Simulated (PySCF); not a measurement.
## The second ionisation energy along group 16

Calculated with PySCF 2.14 from differences of total energies of unrestricted determinants, without spin-orbit coupling. Values in eV. The last column holds reference values (NIST; (s) semi-empirical, (t) theoretical, else measured). Unmarked ones compare directly (S terms, centres of terms, or small fine structure); those marked * lie between the lowest fine-structure levels and include a spin-orbit shift.

```tsv
element	configurations	UHF	LDA	PBE0	SCS-MP2 (valence)	CCSD (valence)	CCSD(T) (valence)	reference
O (aug-cc-pCVTZ-DK, spin-free X2C)	[He] 2s2 2p3 → [He] 2s2 2p2	34.550	35.562	35.295	34.926	35.008	35.018	35.121 *
S (aug-cc-pCVTZ-DK, spin-free X2C)	[Ne] 3s2 3p3 → [Ne] 3s2 3p2	22.708	23.387	23.375	23.142	23.264	23.303	23.338 *
Te (aug-cc-pwCVTZ-DK3, spin-free X2C)	[Kr] 4d10 5s2 5p3 → [Kr] 4d10 5s2 5p2	18.336	18.932	18.847	18.646	18.756	18.784	18.6 ± 0.4 *
Po (aug-cc-pwCVTZ-DK3, spin-free X2C)	[Xe] 4f14 5d10 6s2 6p3 → [Xe] 4f14 5d10 6s2 6p2	17.476	18.056	17.942	17.731	17.850	17.871	19.3 ± 1.7 (s) *
```

For Po a determinant mixes LS terms or the coupling is close to jj, so these rows are model values.

"Valence" correlates the outer s and p shells and, in groups 3 to 12 and the f block, the outer d or f shell, open or full, or the next shell where the ion has no valence electron left; the wider scheme adds the next inner shell.
